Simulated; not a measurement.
The numbers below are computed, except where a source is named.
Charge is removed step by step from the 5f (averaged over the sub-levels emptied) level of the einsteinium ion Es3+, starting from [Rn] 5f10. Code: a radial shooting solver on a logarithmic mesh with Libxc functionals. Model: Dirac Kohn-Sham, PBE, spin-unpolarised, spherical densities, point nucleus; open shells are shared between the two j in proportion to 2j + 1.

removed (e)  E - E(0) (eV)  eigenvalue (eV)  E minus straight line (eV)
0                    0.000          -33.535                       0.000
0.125                4.314          -35.494                      -0.882
0.25                 8.875          -37.477                      -1.518
0.375               13.684          -39.482                      -1.904
0.5                 18.746          -41.510                      -2.038
0.625               24.063          -43.560                      -1.918
0.75                29.637          -45.631                      -1.539
0.875               35.471          -47.723                      -0.901
1                   41.569          -49.835                       0.000

Removing the whole electron costs 41.569 eV by Delta-SCF, against 33.535 eV from minus the eigenvalue at the starting occupation. Slater's transition state (half an electron removed) gives 41.510 eV. Integrating minus the eigenvalue over the occupation (Janak's theorem) gives 41.569 eV. The mean slope of the eigenvalue, de/dn, is 16.3 eV per electron. Ionisation energy of Es3+ in the NIST Atomic Spectra Database: 38.8 eV (semi-empirical).

Beside tabulated values, note that spin-unpolarised runs miss the spin-polarisation part of the exchange energy of open shells.

Time and hardware: 9 timed runs behind this needed 0.23 to 0.24 s of wall time each (median 0.24 s), on one thread (processor not recorded).
